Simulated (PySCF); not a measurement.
PySCF input file for fluoronium with 1 HF (F₂H₃), SMILES F.[FH2+] (of its parts, which are bonded in the computed structure), charge +1, multiplicity 1, C-PCM-ωB97X/def2-TZVPD. The structure is a stationary point at ωB97X-D3(BJ)/def2-TZVP.

```python
import numpy as np
from pyscf import gto, scf, dft
from pyscf.solvent import pcm

mol = gto.M(
    atom='''
    F     0.10975460   -1.14713108   -0.00000000
    H    -0.67660967   -1.67471187    0.00000000
    H     0.00000000    0.00000000    0.00000000
    F    -0.10975460    1.14713108    0.00000000
    H     0.67660967    1.67471187   -0.00000000
    ''',
    basis='def2-TZVPD',
    charge=1,
    spin=0,
    max_memory=1600,
    verbose=3,
)
mf = dft.RKS(mol, xc='wb97x').density_fit(auxbasis='def2-universal-jkfit')
mf.grids.level = 3
mf.conv_tol = 1e-9
mf.max_cycle = 100
mf.kernel()
res = {}
for name, eps in {'water': 78.355, 'chloroform': 4.7113, 'acetonitrile': 35.688}.items():
    s = mf.PCM()
    s.with_solvent.method, s.with_solvent.eps, s.with_solvent.lebedev_order = 'C-PCM', eps, 29
    s.kernel(mf.make_rdm1())
    res[name] = (s.e_tot, eps, s.dip_moment(), s.mo_energy, s.converged)
    print(f'{name}: electrostatic solvation free energy {(s.e_tot - mf.e_tot) * 627.509474:.3f} kcal/mol')
```

Log of the run:

```
converged SCF energy = -201.18509231448

WARN: PCM is an experimental feature. It is still in testing.
Features and APIs may be changed in the future.

converged SCF energy = -201.312980662439

WARN: System has nonzero charge 1; the dipole moment is origin-dependent.
Location of origin: [0. 0. 0.]

Dipole moment(X, Y, Z, Debye): -0.00000, -0.00000, -0.00000
water: electrostatic solvation free energy -80.251 kcal/mol

WARN: PCM is an experimental feature. It is still in testing.
Features and APIs may be changed in the future.

converged SCF energy = -201.286968019715

WARN: System has nonzero charge 1; the dipole moment is origin-dependent.
Location of origin: [0. 0. 0.]

Dipole moment(X, Y, Z, Debye):  0.00000, -0.00000,  0.00000
chloroform: electrostatic solvation free energy -63.928 kcal/mol

WARN: PCM is an experimental feature. It is still in testing.
Features and APIs may be changed in the future.

converged SCF energy = -201.310987775063

WARN: System has nonzero charge 1; the dipole moment is origin-dependent.
Location of origin: [0. 0. 0.]

Dipole moment(X, Y, Z, Debye): -0.00000,  0.00000, -0.00000
acetonitrile: electrostatic solvation free energy -79.001 kcal/mol
```

Self-consistency was reached.

Cost: very roughly 20 core-seconds.
